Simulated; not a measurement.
The gradient vanishes at this geometry of SiGeBr2.

```xyz
4

Si    -0.1325     0.0000    -2.0328
Ge    -0.7309     0.0000     0.1068
Br    -0.9547     0.0000     2.3758
Br     1.8182     0.0000    -0.4499
```
Charge 0, spin multiplicity 1.

Q: A frequency calculation with PBE0-D3(BJ)/def2-TZVP, restricted as run follows. What does it show?

A: First-order saddle, 55i cm⁻¹. Harmonic wavenumbers (cm⁻¹): 55i, 68, 93, 250, 288, 469. The lowest imaginary mode moves mainly Si1, Ge2. Stepping along it and relaxing lowers the energy by 1.37 eV: the atoms rearrange to a network that is three-dimensional, 5 bonds (2 Br with 2 neighbours, 1 Ge with 3 neighbours, 1 Si with 3 neighbours), and the point group is then Cs (minimum). The finite-difference Hessian keeps the D3 coordination weights fixed.
